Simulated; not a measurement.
Reactions of `B[SiH](C)B[SiH3]`.

Computed with an electronic-structure code on PBE0-D4/def2-TZVP structures; ΔE is electronic, products minus reactants. CBS: MP2 limit from def2 TZ/QZ plus the TZ coupled-cluster correction, frozen cores. This one scheme is used for every species. DFT in def2-TZVPP. For Ge, Se outer-core shells are correlated without core-valence functions, which leaves a few kJ/mol of doubt a bond. Scalar relativity is left out up to krypton. Each species was taken in one conformer, which may not be the lowest.

```csv
reaction,B2PLYP (kcal/mol),ωB97M-V (kcal/mol)
`B[SiH](C)B[SiH3]` + H–F → `C[SiH](F)B[SiH3]` + BH₃,-37.3,-36.3
`B[SiH](C)B[SiH3]` + `O=C[SeH]` → `B[Se]C=O` + `C[SiH2]B[SiH3]`,-26.8,-26.3
`B[SiH](C)B[SiH3]` + `BO` → `BOB[SiH3]` + `B[SiH2]C`,-28.0,-26.7
`B[SiH](C)B[SiH3]` + `OCS` → `[SiH3]BOCS` + `B[SiH2]C`,-40.1,-38.7
`B[SiH](C)B[SiH3]` + `O[SiH2][GeH2][F]` → `BO[SiH2][GeH2][F]` + `C[SiH2]B[SiH3]`,-38.1,-37.0
`B[SiH](C)B[SiH3]` + `N[SiH3]` → `[SiH3]BN[SiH3]` + `B[SiH2]C`,-35.9,-35.7
`B[SiH](C)B[SiH3]` + `COC(O)S` → `BSC(O)OC` + `C[SiH2]B[SiH3]`,-31.4,-31.0
```

(1) Give the CCSD(T)/CBS values in the same order. (Best estimate.)

Largest T1 diagnostic: 0.016, for `B[Se]C=O`.

Results:

(1) The calculation gave: -34.2, -26.8, -25.8, -37.3, -36.0, -34.4, -30.3 kcal/mol.

Wall-clock times of runs on species here: CCSD(T)/def2-TZVPP single point (18 runs), 0.25 s to 8.3 min each. They ran on 2 to 4 threads of various AMD EPYC, Arm Neoverse and Intel Xeon processors (where recorded), plus one NVIDIA H100 GPU for one of the runs. Some shared hosts and GPUs; development build.
